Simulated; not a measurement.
A structure relaxed at PBE-D4/def2-SVP, charge 0, singlet:

```xyz
10

C     0.030   -1.932    0.373
C     1.313   -1.094    0.977
C     1.394    0.206    0.787
C    -1.313    1.094   -0.977
C    -0.909   -1.300   -0.298
C    -1.084    2.440   -1.087
C     0.909    1.300    0.298
C     1.084   -2.440    1.087
C    -1.395   -0.206   -0.786
C    -0.030    1.932   -0.373
```

(1) Give its formula and point group.

(2) Summarise the bond lengths by kind (pairs closer than 1.2 times the sum of covalent radii, bridged metal pairs left out).

Results:

(1) the cluster C10. Point group D2h (tolerance 0.1 Å).

(2) 12 × C–C 1.29 to 1.65 Å.

The restricted singlet is unstable towards broken spin symmetry in Hartree–Fock (as tested in another run); at PBE-D4/def2-SVP this wasn't settled. Another isomer (singlet) lies 1.97 eV lower at PBE0-D4/def2-TZVP; other spin states weren't run for this one.

Time and hardware: the PBE-D4/def2-SVP relaxation behind this (10 atoms in its input) took 27 s (wall time) on 4 threads of Arm Neoverse V2. The host was shared, and the program was a development build.
